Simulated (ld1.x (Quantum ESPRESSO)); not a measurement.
How hard is this Ti (Z = 22) PAW potential?

```
Element                 : Ti
Generator               : ld1.x (Quantum ESPRESSO) 7.5
Type                    : PAW
Functional              : LDA (PZ)
Relativity              : scalar-relativistic
Frozen core             : [Ar]
Valence charge          : 4
Reference configuration : 3d2 4s0.5 4p0 (charge +1.5)
Partial waves           : 4s (bound): rcut 2.15, rcutus 2.40 bohr; 4s channel at -0.45 Ry: rcut 2.15, rcutus 2.40 bohr; 4p (bound, empty): rcut 2.55, rcutus 3.05 bohr; 4p channel at -0.28 Ry: rcut 2.55, rcutus 3.05 bohr; 3d (bound): rcut 2.35, rcutus 2.90 bohr; 3d channel at 0.85 Ry: rcut 2.35, rcutus 2.90 bohr
Local potential         : all-electron potential smoothed inside 2.10 bohr (lloc = -1)
Core correction         : a·sin(br)/r model core inside 1.10 bohr
Augmentation charge     : BESSEL, radius 2.10 bohr
```

The pseudo-atom Hamiltonian at the reference potential is diagonalised in spherical Bessel functions j_l(qr) that vanish at 20 bohr, with q² up to the cutoff. All-electron valence levels (Ry): 4s -1.0151, 4p -0.7078, 3d -1.1521.

Question: How do the lowest levels (Ry) of each channel move with the cutoff, and are there ghosts?

Answer:

```csv
cutoff (Ry),s #1,s #2,p #1,p #2,d #1,f #1,Σ f·Δε (mRy)
8,-1.1198,-1.0144,-0.7077,-0.2684,-1.1068,-0.1677,90.9
10,-1.4135,-1.0148,-0.7078,-0.2684,-1.1478,-0.1677,8.7
12,-1.5650,-1.0150,-0.7078,-0.2684,-1.1517,-0.1677,0.8
15,-1.6324,-1.0150,-0.7078,-0.2684,-1.1518,-0.1678,0.5
18,-1.6630,-1.0151,-0.7078,-0.2684,-1.1520,-0.1678,0.2
400,-1.6699,-1.0151,-0.7078,-0.2684,-1.1521,-0.1678,0.0
```

Result: ghost state, extra bound levels that the all-electron valence spectrum of the same l lacks: s at -22.7 eV (a true bound ghost makes a file unfit for plane-wave use); 10 mRy is reached at 10 Ry and 1 mRy at 12 Ry.

Test run stopped at test 1 of 9 (negative rho).

The run behind this took 1.1 s of wall time on one thread (processor not recorded).
